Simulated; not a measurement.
Species: Hs9+. Configuration: [Rn] 5f13. Method: Dirac Kohn-Sham, PBE, spin-unpolarised, spherical densities, finite nucleus; open shells are shared between the two j in proportion to 2j + 1; Fermi nuclear charge, rms radius 5.97 fm (estimated from 0.836 A^(1/3) + 0.57 fm); computed with a radial shooting solver on a logarithmic mesh with Libxc functionals.

Normalised radial functions P(r) = r R(r) (large component), r in bohr:

```
   r/bohr * 5f7/2 (the largest magnitude, 1.25, reaches the edge; | marks zero)
0.0009576                             *
 0.001267                             *
  0.00169                             *
 0.002254                             *
 0.003006                             *
 0.004009                             *
 0.005305                             *
 0.007075                             *
 0.009437                             *
  0.01259                             *
  0.01679                             *
  0.02221                             *
  0.02963                             *
  0.03951                             |*
   0.0527                             | *
  0.07029                             |   *
    0.093                             |      *
    0.124                             |           *
   0.1654                             |              *
   0.2207                             |            *
   0.2943                             |   *
   0.3925                   *         |
   0.5194      *                      |
   0.6927  *                          |
   0.9239       *                     |
    1.232                *            |
    1.644                        *    |
    2.175                            *|
      2.9                             *
    3.869                             *
```

5f7/2: eigenvalue -169.13 eV, 1 radial node at r = 0.324 bohr, <r> = 0.784 bohr, 90 % of the charge inside 1.18 bohr.

Time and hardware: the run behind this took 0.14 s of wall time on one thread (processor not recorded).
